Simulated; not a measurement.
WCp(CF3)(CO)3 (C₉H₅F₃O₃W). Charge 0, multiplicity 3. Geometry PBE-D4/def2-SVP; atoms count from 1.

```xyz
21

W    -0.186   -0.381    0.461
C    -0.590    1.978    0.469
C    -1.542    1.383   -0.424
C    -0.818    0.864   -1.550
C     0.560    1.201   -1.389
C     0.713    1.822   -0.113
H    -0.818    2.467    1.423
H    -2.627    1.337   -0.275
H    -1.253    0.346   -2.414
H     1.371    0.926   -2.069
H     1.659    2.169    0.320
C     1.509   -1.365   -0.724
F     1.759   -2.601   -0.172
F     2.715   -0.708   -0.705
F     1.246   -1.607   -2.051
C    -1.120   -2.098   -0.086
O    -1.719   -3.039   -0.416
C    -1.580   -0.405    1.977
O    -2.248   -0.710    2.891
C     1.117   -0.725    1.977
O     1.851   -0.852    2.870
```

In the def2 sets W takes a core potential; there is no spin–orbit coupling. At PBE0-D4/def2-SVP a singlet of charge 0 lies 2.33 eV below the triplet, each at its own geometry.

**Question.** Estimate the Mulliken populations from the PBE0/def2-SVP orbitals of the program.

**Answer.** 
```csv
atom,charge (e),spin (α − β),d electrons
W1,0.02,1.06,4.95
C2,-0.06,0.04,–
C3,-0.06,0.04,–
C4,-0.04,-0.04,–
C5,-0.01,0.17,–
C6,-0.04,-0.04,–
H7,0.08,0.00,–
H8,0.08,0.00,–
H9,0.09,0.00,–
H10,0.09,-0.01,–
H11,0.09,0.00,–
C12,0.49,0.08,–
F13,-0.21,0.01,–
F14,-0.22,0.01,–
F15,-0.22,0.01,–
C16,0.08,0.06,–
O17,-0.07,0.13,–
C18,0.04,0.17,–
O19,-0.12,0.13,–
C20,0.08,0.06,–
O21,-0.07,0.13,–
```
Mulliken values depend strongly on the basis.

**Question.** Where does the spin sit?

**Answer.** Summed by element: W 1.06, C 0.53, H -0.01, F 0.02, O 0.40, of 2 unpaired in all. Largest on single atoms: W1 1.06, C5 0.17, C18 0.17.

**Question.** And the Mayer bond orders between heavy atoms (over 0.3)?

**Answer.** W1–C2 0.35 (2.39 Å); W1–C3 0.34 (2.39 Å); W1–C4 0.35 (2.45 Å); W1–C6 0.35 (2.45 Å); W1–C12 0.65 (2.29 Å); W1–C16 0.91 (2.03 Å); W1–C18 0.89 (2.06 Å); W1–C20 0.91 (2.03 Å); C2–C3 1.18 (1.43 Å); C2–C6 1.15 (1.44 Å); C3–C4 1.15 (1.44 Å); C4–C5 1.21 (1.43 Å); C5–C6 1.21 (1.43 Å); C12–F13 0.96 (1.38 Å); C12–F14 0.98 (1.37 Å); C12–F15 0.98 (1.37 Å); C16–O17 2.35 (1.16 Å); C18–O19 2.26 (1.17 Å); C20–O21 2.35 (1.16 Å).
